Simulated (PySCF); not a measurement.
**CfH: frontier orbitals**

PBE at R = 2.054 Å; PySCF, spin-free X2C with a Gaussian nucleus, basis sets Cf cc-pVDZ-X2C, H cc-pVDZ-DK. State: sextet, about 9.9 electrons in the 5f shell (Mulliken), real f orbitals that mix terms. Only the outer orbitals are listed, counted within each symmetry.

| spin | orbital | occ. | ε (eV) | on Cf (%) | main shells (%) |
| --- | --- | --- | --- | --- | --- |
| α | 18σ | 1 | -3.52 | 87 | 52 Cf s, 21 Cf d, 13 H s |
| α | 11π | 0 | -1.32 | 100 | 54 Cf p, 46 Cf d |
| α | 11π | 0 | -1.32 | 100 | 59 Cf p, 41 Cf d |
| α | 6δ | 0 | -1.28 | 100 | 99 Cf d |
| β | 5δ | 1 | -3.49 | 100 | 100 Cf f |
| β | 17σ | 1 | -3.48 | 100 | 82 Cf f, 18 Cf s |
| β | 2φ | 1 | -3.48 | 100 | 100 Cf f |
| β | 5δ | 0 | -2.71 | 96 | 72 Cf f, 16 Cf s |
| β | 2φ | 0 | -2.69 | 100 | 100 Cf f |
| β | 10π | 0 | -2.66 | 100 | 100 Cf f |

**Question.** Which are the highest filled and the lowest empty level, where do they sit, and how wide is the gap?

**Answer.** Highest filled β 2φ at -3.48 eV (in %: 100 Cf f); lowest empty β 5δ at -2.71 eV (in %: 72 Cf f, 16 Cf s); the gap at PBE is 0.77 eV.

- bond order (Mayer): 0.93
- ⟨S²⟩: 8.754
- charge on Cf (Mulliken, basis-dependent): 0.15
- charge on Cf (Löwdin, basis-dependent): 0.16
- dipole moment (positive dipole means Cf(−)H(+)): -2.53 D
- polarisability along the bond: 105.5 bohr³
- polarisability across the bond: 123.2 bohr³

These are scalar-relativistic numbers at best; spin–orbit coupling would shift them, the dissociation energy most. With d or f electrons several states lie close, and the lowest PBE0 determinant need not be the measured ground state.
